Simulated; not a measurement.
Reactions of CH₇BO₂Si (`BOCO[SiH3]`).

Program: an electronic-structure code. Geometries: PBE0-D4/def2-TZVP. ΔE: electronic, gas phase. CCSD(T)/CBS is the MP2 limit (def2-TZVPP, def2-QZVPP) plus CCSD(T) − MP2 in def2-TZVPP, frozen cores. This one scheme is used for every species. DFT in def2-TZVPP. B3LYP here is the variant with VWN-RPA as its local correlation; programs differ in this. For Br outer-core shells are correlated without core-valence functions, which leaves a few kJ/mol of doubt a bond. Scalar relativity is left out up to krypton. One conformer a species, not always the lowest. Close contacts that the SMILES don't draw, and that count in the energies: H···B 1.34 Å in `BB[SiH2]O`.

```tsv
reaction	CCSD(T)/CBS(def2) (eV)
`BOCO[SiH3]` + H–F → `FCO[SiH3]` + `BO`	?
`BOCO[SiH3]` + `N=C(N)F` → `BNC(=N)F` + `OCO[SiH3]`	?
`BOCO[SiH3]` + `[OH][Al]([SH])[SH]` → `[SiH3][O][Al]([SH])[SH]` + `BOCO`	-0.28
`BOCO[SiH3]` + `B[SiH2]O` → `BB[SiH2]O` + `OCO[SiH3]`	1.17
`BOCO[SiH3]` + `CCS` → `CCS[SiH3]` + `BOCO`	0.28
`BOCO[SiH3]` + `C[SiH2][SiH2]S` → `BS[SiH2][SiH2]C` + `OCO[SiH3]`	?
`BOCO[SiH3]` + `O[SiH](O)Br` → `O[SiH](Br)O[SiH3]` + `BOCO`	-0.23
`BOCO[SiH3]` + `OB(O)F` → `OB(F)O[SiH3]` + `BOCO`	-0.06
`BOCO[SiH3]` + `OCF` → `FCO[SiH3]` + `BOCO`	0.02
`BOCO[SiH3]` + `N=C=N` → `BN=C=N` + `OCO[SiH3]`	0.34
```

Fill in the missing values. (Estimate.)

The program gave: `BOCO[SiH3]` + H–F → `FCO[SiH3]` + `BO`: +0.01 eV; `BOCO[SiH3]` + `N=C(N)F` → `BNC(=N)F` + `OCO[SiH3]`: +0.23 eV; `BOCO[SiH3]` + `C[SiH2][SiH2]S` → `BS[SiH2][SiH2]C` + `OCO[SiH3]`: +0.54 eV.

Largest T1 diagnostic: 0.017, for `N=C=N`.

Wall times of runs on species here (2 to 14 atoms): PBE0-D4/def2-TZVPP single point (23 runs), 0.15 to 7.5 s each; PBE0-D4/def2-TZVP vibrational analysis (22 runs), 1.2 s to 6.6 min each. They ran on 2 to 4 threads of various AMD EPYC, Arm Neoverse and Intel Xeon processors (where recorded). Some hosts were shared with other jobs. The program was a development build.
